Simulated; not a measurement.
Fr71+, 16 electrons, occupied as [Ne] 3s2 3p4. All-electron calculation, Dirac Kohn-Sham, PBE, spin-unpolarised, spherical densities, finite nucleus; open shells fill j = l - 1/2 first; Fermi nuclear charge, rms radius 5.6951 fm. Program: a radial shooting solver on a logarithmic mesh with Libxc functionals.

Normalised radial functions P(r) = r R(r) (large component), r in bohr:

```
   r/bohr * 2p1/2 (the largest magnitude, 4.14, reaches the edge; | marks zero)
 0.001362 |  *
  0.00169 |  *
 0.002097 |   *
 0.002603 |    *
  0.00323 |     *
 0.004009 |       *
 0.004976 |         *
 0.006127 |            *
 0.007604 |                *
 0.009437 |                    *
  0.01171 |                         *
  0.01454 |                               *
  0.01804 |                                      *
  0.02239 |                                             *
  0.02757 |                                                  *
  0.03421 |                                                      *
  0.04246 |                                                      *
   0.0527 |                                                  *
  0.06541 |                                         *
  0.08118 |                              *
   0.1007 |                   *
    0.124 |         *
    0.154 |   *
   0.1911 |*
   0.2371 *
   0.2943 *
   0.3653 *
   0.4533 *
```

2p1/2: eigenvalue -23870 eV, 0 radial nodes, <r> = 0.0496 bohr, 90 % of the charge inside 0.0833 bohr.

Time and hardware: the calculation behind this needed 0.05 s of wall time on one thread (processor not recorded).
